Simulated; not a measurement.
Species: Sn+. Configuration: [Kr] 4d10 5s2 5p1. All-electron calculation, scalar-relativistic Kohn-Sham, LDA (Slater exchange, VWN5 correlation), spin-polarised, spherical densities, point nucleus; open shells are filled with parallel spins first (spin-orbit coupling, left out, can overturn this in heavy ions). Program: a radial shooting solver on a logarithmic mesh with Libxc functionals.

Unscreened Slater integrals over Kohn-Sham orbitals (hartree). They are taken over the spin-up orbitals. Empty in this configuration: 6s.

F0(5p,5p): 0.31484
F2(5p,5p): 0.16837
F0(5p,5s): 0.34608
G1(5p,5s): 0.22316
F0(5p,4d): 0.39746
F2(5p,4d): 0.10307
G1(5p,4d): 0.036655
G3(5p,4d): 0.031609
F0(5p,4p): 0.40482
F2(5p,4p): 0.081014
G0(5p,4p): 0.015113
G2(5p,4p): 0.019055
F0(5p,6s): 0.18957
G1(5p,6s): 0.022394
F0(5s,5s): 0.39204
F0(5s,4d): 0.48107
G2(5s,4d): 0.067000
F0(5s,4p): 0.49380
G1(5s,4p): 0.031225
F0(5s,6s): 0.19554
G0(5s,6s): 0.011231
F0(4d,4d): 0.82441
F2(4d,4d): 0.41116
F4(4d,4d): 0.26987
F0(4d,4p): 0.90603
F2(4d,4p): 0.45160
G1(4d,4p): 0.57253
G3(4d,4p): 0.35137
F0(4d,6s): 0.20834
G2(4d,6s): 0.0084340
F0(4p,4p): 1.0154
F2(4p,4p): 0.53121
F0(4p,6s): 0.21044
G1(4p,6s): 0.0048660
F0(6s,6s): 0.15494

Derived for the open shells (J is the average intra-shell exchange parameter used in DFT+U). 5p: J = F2/5 = 0.03367 hartree.

Timing: the run behind this took 0.24 s of wall time on one thread (processor not recorded).
